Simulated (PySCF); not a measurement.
# Radial density of Po⁷³⁺ (polonium, charge +73)

B2PLYP, [Ne] 3s1, 2S determinant. All numbers are calculated (PySCF 2.14, scalar relativity by spin-free X2C-1e, in an even-tempered Gaussian basis (17 s from 24 bohr⁻², ratio 2.5; 12 p from 31 bohr⁻², ratio 2.5; 4 d from 110 bohr⁻², ratio 2.7; 4 f from 170 bohr⁻², ratio 2.7)).

```
r (bohr)  4πr²ρ (e/bohr)  4πr²(ρα − ρβ)
  0.0185           94.23        -0.0060
  0.0311           107.7         1.9109
  0.0523           129.7         2.5261
  0.0879           52.49         0.7335
   0.148           11.46         8.5609
   0.249           1.515         1.5074
   0.418         0.01033         0.0103
```

Densities and radii are taken from the X2C orbitals without a picture-change correction, which distorts them close to the nucleus.

Spin-orbit coupling, which splits the p, d and f shells strongly at this Z, is absent.

**Question.** Where is the radial spin density 4πr²(ρα − ρβ) most negative, and why is it negative at all?

**Answer.** Around r = 0.0185 bohr, down to -0.0060 e/bohr: exchange with the open shell polarises the paired shells in an unrestricted calculation.
